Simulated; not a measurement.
Molecular dynamics of ClH4SbSi

Input file:

```yaml
crystal:
  periodic: [false, false, false]
  atoms:
    - { symbol: Si, position_ang: [-0.886998, 0.42091, -0.097993] }
    - { symbol: Sb, position_ang: [0.800663, -1.492069, 0.464945] }
    - { symbol: Cl, position_ang: [2.203424, -0.84259, -1.398173] }
    - { symbol: H, position_ang: [-1.582282, 0.060973, -1.365833] }
    - { symbol: H, position_ang: [-0.159339, 1.708832, -0.261524] }
    - { symbol: H, position_ang: [-1.896316, 0.539673, 0.997434] }
    - { symbol: H, position_ang: [1.582047, -0.46373, 1.615543] }
basis:
  gaussian: { orbitals: def2-SVP }
hamiltonian:
  xc: b3lyp
  dispersion: d4
md:
  timestep: 2.0
  n_steps: 40
  ensemble: nve
  temperature: 300.0
  initial_velocities: maxwell_boltzmann
  seed: 467596
scf:
  lower_state_search: "off"
```

Run as:

```bash
$ dft run input.yaml --threads 1 --pin off --max-ram 2048MiB --backend cpu --events-out ev --progress --plain --runs-dir out
```

It starts from a relaxed structure.

Output, in part (step lines, the closing report, with atoms numbered from 0):

```
md step     0: t =     0.00 fs  T =   300.0 K  F+E_penalty+E_count = -27000.79515673 eV  E_kin = 0.193890 eV  conserved = -27000.60126673 eV  (13 SCF iters)
[... lines left out ...]
Total energy: -27000.66093364 eV, -992.2559876060 hartree
Atom 0 at    -0.966357     0.407984    -0.018935 Å, force     0.331309     0.216124    -0.340488 eV/Å
Atom 1 at     0.800635    -1.461691     0.441114 Å, force     0.309065     0.210519     0.523578 eV/Å
Atom 2 at     2.271922    -0.935031    -1.388599 Å, force     0.050180     0.106775    -0.049946 eV/Å
Atom 3 at    -1.438553     0.364165    -1.441028 Å, force    -0.226487    -0.391853     0.231126 eV/Å
Atom 4 at    -0.447476     1.804298     0.054233 Å, force     0.038003    -0.035271     0.392295 eV/Å
Atom 5 at    -1.986501     0.082167     1.028383 Å, force    -0.155194     0.232452    -0.206705 eV/Å
Atom 6 at     1.622214    -0.463124     1.683203 Å, force    -0.346876    -0.338746    -0.549860 eV/Å
Dipole moment:    -0.385068    -0.088252     0.346520 e Å
```

The steps, from the saved trajectory:

| time (fs) | T (K) | potential energy less start (eV) | conserved less start (meV/atom) |
| --- | --- | --- | --- |
| 0.0 | 300 | 0.000 | 0.00 |
| 2.0 | 256 | 0.031 | 0.42 |
| 4.0 | 184 | 0.082 | 0.96 |
| 6.0 | 151 | 0.101 | 0.62 |
| 8.0 | 127 | 0.115 | 0.44 |
| 10.0 | 87 | 0.144 | 0.85 |
| 12.0 | 81 | 0.149 | 1.00 |
| 14.0 | 129 | 0.115 | 0.66 |
| 16.0 | 184 | 0.077 | 0.34 |
| 18.0 | 199 | 0.068 | 0.33 |
| 20.0 | 176 | 0.085 | 0.70 |
| 22.0 | 164 | 0.093 | 0.74 |
| 24.0 | 169 | 0.088 | 0.45 |
| 26.0 | 160 | 0.095 | 0.59 |
| 28.0 | 147 | 0.104 | 0.74 |
| 30.0 | 154 | 0.100 | 0.78 |
| 32.0 | 188 | 0.077 | 0.65 |
| 34.0 | 223 | 0.051 | 0.27 |
| 36.0 | 209 | 0.060 | 0.20 |
| 38.0 | 144 | 0.106 | 0.76 |
| 40.0 | 99 | 0.136 | 0.86 |
| 42.0 | 91 | 0.138 | 0.49 |
| 44.0 | 77 | 0.148 | 0.60 |
| 46.0 | 66 | 0.158 | 0.96 |
| 48.0 | 105 | 0.132 | 0.94 |
| 50.0 | 191 | 0.074 | 0.45 |
| 52.0 | 251 | 0.033 | 0.08 |
| 54.0 | 236 | 0.045 | 0.46 |
| 56.0 | 193 | 0.075 | 0.83 |
| 58.0 | 169 | 0.088 | 0.49 |
| 60.0 | 132 | 0.112 | 0.48 |
| 62.0 | 79 | 0.149 | 0.85 |
| 64.0 | 60 | 0.162 | 0.97 |
| 66.0 | 92 | 0.140 | 0.75 |
| 68.0 | 144 | 0.104 | 0.44 |
| 70.0 | 168 | 0.088 | 0.29 |
| 72.0 | 148 | 0.102 | 0.61 |
| 74.0 | 127 | 0.117 | 0.78 |
| 76.0 | 127 | 0.115 | 0.50 |
| 78.0 | 119 | 0.121 | 0.52 |
| 80.0 | 100 | 0.134 | 0.76 |

The run went to its last step. The conserved energy stayed within 1 meV per atom of its start (net change 0.76 meV per atom), so the integration is sound. The temperature averaged 0.44 of the 300 K drawn at the start: a run that starts near a minimum puts about half its kinetic energy into the potential. A step of 2 fs is long for free X–H stretches (periods near 10 fs) and can bias their spread and the temperature. A run of 0.08 ps of so small a system gives no equilibrium averages.

The same pairs are bonded in the first frame and the last. Pairs count as bonded within 1.25 times the sum of covalent radii (0.12 Å more for H–H).

Last frame:

```xyz
7
Properties=species:S:1:pos:R:3
Si -0.966 0.408 -0.019
Sb 0.801 -1.462 0.441
Cl 2.272 -0.935 -1.389
H -1.439 0.364 -1.441
H -0.448 1.804 0.054
H -1.986 0.082 1.028
H 1.622 -0.463 1.683
```

Time of the run: 110 s on 1 thread of Arm Neoverse V1, on a shared host, peak memory 0.15 GiB.
